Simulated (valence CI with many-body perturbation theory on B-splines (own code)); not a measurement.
**Rf LIV: E2, M1 decay**

Computed by relativistic CI+MBPT: five valence electrons over a frozen Dirac-Fock core [Kr] 4d10, radial functions for each j: 7 s, 7 p, 7 d, 7 f, 4 g, 2 h, with the one-electron correlation potential Σ1 (screened to all orders), the two-electron term Σ2, the three-electron term Σ3, Breit, model QED; selected single and double excitations, second order for the rest, scaled by the run's own slope (own B-spline code, finite nucleus).

The last digits are not significant, and no measured levels were compared; by estimate large intervals hold to a few tenths of a per cent, small ones and those within an open d or f shell to about a per cent. Among the levels kept, up to 480 cm⁻¹ of a level comes from second order outside the variational space, and about a tenth of that is noise between levels of different J, which matters for small intervals. Only levels of the ground parity were solved; by the run's estimate the other parity begins above the list, which can be wrong where configurations are misplaced. The start configuration was taken from a lighter ion of the sequence.

Lines 51 to 100 of 120 in falling wavelength, among levels below 70.718 eV, chosen from the decays that carry over 1 % of a level's rate. Wavelengths and rates use the calculated energies. Electric multipoles are in the length gauge, E1 and E2 with the static RPA response of the core. Weak lines are less certain than strong ones. Lines between different terms over intervals too small for the method are left out, as are lines whose strength nearly cancels. Where a level lies close to another of its J and parity, the split of strength between their lines is uncertain. Branching is blank where the lifetime is uncertain.

Levels are named by their leading jj configuration (3d3/2^4 stands for four electrons in 3d with j = 3/2), which in mixed levels can hold well under half, so a name can repeat and another be missing. Letters in brackets count levels of one name in rising energy.

| λ vac (Å) | Upper | Lower | Type | A (s⁻¹) | Branch % |
| --- | --- | --- | --- | --- | --- |
| 555.6 | (4f5/2^3 4f7/2^2) J=11/2 [a] | (4f5/2^4 4f7/2) J=11/2 [a] | M1 | 8.95e+04 |  |
| 551.9 | (4f5/2^3 4f7/2^2) J=13/2 [a] | (4f5/2^4 4f7/2) J=13/2 | M1 | 1.34e+05 | 62.9 |
| 543.7 | (4f5/2^3 4f7/2^2) J=5/2 [b] | (4f5/2^4 4f7/2) J=7/2 [b] | M1 | 3.94e+04 | 12.0 |
| 538.0 | (4f5/2^3 4f7/2^2) J=11/2 [b] | (4f5/2^4 4f7/2) J=9/2 [b] | M1 | 1.02e+04 |  |
| 534.4 | (4f5/2^3 4f7/2^2) J=13/2 [a] | (4f5/2^4 4f7/2) J=11/2 [a] | M1 | 7.39e+04 | 34.8 |
| 530.8 | (4f5/2^3 4f7/2^2) J=5/2 [c] | (4f5/2^4 4f7/2) J=5/2 [b] | M1 | 1.62e+04 | 15.0 |
| 528.7 | (4f5/2^3 4f7/2^2) J=7/2 [c] | (4f5/2^4 4f7/2) J=7/2 [b] | M1 | 3.07e+04 | 16.4 |
| 523.1 | (4f5/2^4 4f7/2) J=7/2 [a] | (4f5/2^5) J=5/2 | M1 | 2.65e+05 | 100.0 |
| 522.2 | (4f5/2^3 4f7/2^2) J=7/2 [a] | (4f5/2^4 4f7/2) J=9/2 [a] | M1 | 7.32e+03 | 3.2 |
| 518.3 | (4f5/2^3 4f7/2^2) J=11/2 [a] | (4f5/2^4 4f7/2) J=9/2 [a] | M1 | 1.51e+05 |  |
| 517.4 | (4f5/2^3 4f7/2^2) J=9/2 [b] | (4f5/2^4 4f7/2) J=7/2 [b] | M1 | 5.28e+04 | 26.5 |
| 509.1 | (4f5/2^3 4f7/2^2) J=15/2 [a] | (4f5/2^4 4f7/2) J=15/2 | M1 | 2.08e+05 | 88.7 |
| 495.1 | (4f5/2^3 4f7/2^2) J=11/2 [c] | (4f5/2^4 4f7/2) J=9/2 [b] | M1 | 5.23e+04 |  |
| 495.0 | (4f5/2^3 4f7/2^2) J=9/2 [d] | (4f5/2^4 4f7/2) J=9/2 [b] | M1 | 3.50e+03 | 1.6 |
| 490.5 | (4f5/2^3 4f7/2^2) J=9/2 [c] | (4f5/2^4 4f7/2) J=7/2 [b] | M1 | 8.25e+04 | 61.3 |
| 490.1 | (4f5/2^4 4f7/2) J=5/2 [a] | (4f5/2^5) J=5/2 | M1 | 2.28e+05 | 100.0 |
| 482.9 | (4f5/2^3 4f7/2^2) J=3/2 [a] | (4f5/2^4 4f7/2) J=1/2 | M1 | 2.02e+05 | 57.0 |
| 473.2 | (4f5/2^3 4f7/2^2) J=1/2 | (4f5/2^4 4f7/2) J=1/2 | M1 | 5.51e+04 | 15.1 |
| 471.7 | (4f5/2^4 4f7/2) J=3/2 [a] | (4f5/2^5) J=5/2 | M1 | 1.39e+05 | 100.0 |
| 470.3 | (4f5/2^3 4f7/2^2) J=5/2 [a] | (4f5/2^4 4f7/2) J=3/2 [a] | M1 | 1.48e+05 | 27.3 |
| 468.8 | (4f5/2^3 4f7/2^2) J=17/2 [a] | (4f5/2^4 4f7/2) J=15/2 | M1 | 1.71e+05 | 100.0 |
| 464.6 | (4f5/2^3 4f7/2^2) J=15/2 [b] | (4f5/2^4 4f7/2) J=13/2 | M1 | 1.13e+05 | 99.5 |
| 453.3 | (4f5/2^3 4f7/2^2) J=5/2 [a] | (4f5/2^4 4f7/2) J=5/2 [a] | M1 | 2.16e+05 | 40.0 |
| 447.5 | (4f5/2^3 4f7/2^2) J=7/2 [c] | (4f5/2^4 4f7/2) J=9/2 [a] | M1 | 1.41e+05 | 75.1 |
| 447.3 | (4f5/2^3 4f7/2^2) J=9/2 [a] | (4f5/2^4 4f7/2) J=7/2 [a] | M1 | 4.54e+05 | 91.6 |
| 444.3 | (4f5/2^3 4f7/2^2) J=3/2 [a] | (4f5/2^4 4f7/2) J=3/2 [a] | M1 | 1.18e+05 | 33.5 |
| 443.9 | (4f5/2^3 4f7/2^2) J=9/2 [c] | (4f5/2^4 4f7/2) J=11/2 [a] | M1 | 3.13e+04 | 23.2 |
| 443.6 | (4f5/2^3 4f7/2^2) J=11/2 [b] | (4f5/2^4 4f7/2) J=13/2 | M1 | 1.21e+04 |  |
| 442.2 | (4f5/2^3 4f7/2^2) J=9/2 [d] | (4f5/2^4 4f7/2) J=7/2 [b] | M1 | 1.97e+04 | 9.2 |
| 441.3 | (4f5/2^3 4f7/2^2) J=13/2 [b] | (4f5/2^4 4f7/2) J=13/2 | M1 | 2.47e+04 | 20.0 |
| 439.3 | (4f5/2^3 4f7/2^2) J=9/2 [b] | (4f5/2^4 4f7/2) J=9/2 [a] | M1 | 6.21e+04 | 31.2 |
| 436.1 | (4f5/2^3 4f7/2^2) J=1/2 | (4f5/2^4 4f7/2) J=3/2 [a] | M1 | 3.09e+05 | 84.9 |
| 434.8 | (4f5/2^4 4f7/2) J=1/2 | (4f5/2^5) J=5/2 | E2 | 2.44e+01 | 8.5 |
| 434.0 | (4f5/2^3 4f7/2^2) J=5/2 [c] | (4f5/2^4 4f7/2) J=7/2 [b] | M1 | 3.13e+04 | 29.0 |
| 432.1 | (4f5/2^3 4f7/2^2) J=11/2 [b] | (4f5/2^4 4f7/2) J=11/2 [a] | M1 | 5.14e+04 |  |
| 430.5 | (4f5/2^3 4f7/2^2) J=13/2 [c] | (4f5/2^4 4f7/2) J=13/2 | M1 | 3.26e+03 | 3.8 |
| 430.0 | (4f5/2^3 4f7/2^2) J=13/2 [b] | (4f5/2^4 4f7/2) J=11/2 [a] | M1 | 1.13e+04 | 9.1 |
| 429.9 | (4f5/2^3 4f7/2^2) J=7/2 [a] | (4f5/2^4 4f7/2) J=5/2 [a] | M1 | 1.44e+05 | 63.1 |
| 429.1 | (4f5/2^3 4f7/2^2) J=3/2 [a] | (4f5/2^4 4f7/2) J=5/2 [a] | M1 | 2.92e+04 | 8.3 |
| 428.4 | (4f5/2^3 4f7/2^2) J=5/2 [a] | (4f5/2^4 4f7/2) J=7/2 [a] | M1 | 1.74e+05 | 32.1 |
| 427.1 | (4f5/2^3 4f7/2^2) J=7/2 [b] | (4f5/2^4 4f7/2) J=5/2 [a] | M1 | 1.24e+05 | 61.9 |
| 419.8 | (4f5/2^3 4f7/2^2) J=9/2 [c] | (4f5/2^4 4f7/2) J=9/2 [a] | M1 | 8.94e+03 | 6.6 |
| 419.7 | (4f5/2^3 4f7/2^2) J=13/2 [c] | (4f5/2^4 4f7/2) J=11/2 [a] | M1 | 6.27e+04 | 73.9 |
| 409.2 | (4f5/2^3 4f7/2^2) J=11/2 [b] | (4f5/2^4 4f7/2) J=9/2 [a] | M1 | 1.12e+04 |  |
| 408.3 | (4f5/2^3 4f7/2^2) J=19/2 | (4f5/2^4 4f7/2) J=15/2 | E2 | 5.89e+00 | 1.4 |
| 407.4 | (4f5/2^3 4f7/2^2) J=7/2 [a] | (4f5/2^4 4f7/2) J=7/2 [a] | M1 | 5.38e+04 | 23.6 |
| 404.9 | (4f5/2^3 4f7/2^2) J=7/2 [b] | (4f5/2^4 4f7/2) J=7/2 [a] | M1 | 4.12e+04 | 20.6 |
| 404.0 | (4f5/2^3 4f7/2^2) J=11/2 [c] | (4f5/2^4 4f7/2) J=11/2 [a] | M1 | 1.92e+04 |  |
| 403.9 | (4f5/2^3 4f7/2^2) J=9/2 [d] | (4f5/2^4 4f7/2) J=11/2 [a] | M1 | 9.49e+04 | 44.3 |
| 397.7 | (4f5/2^3 4f7/2^2) J=5/2 [b] | (4f5/2^4 4f7/2) J=3/2 [a] | M1 | 7.82e+04 | 23.8 |

Run time: the calculation behind this took 7.2 min (wall time) on one thread of Intel Xeon at 2.3 GHz. The host was shared, so the time is rough.
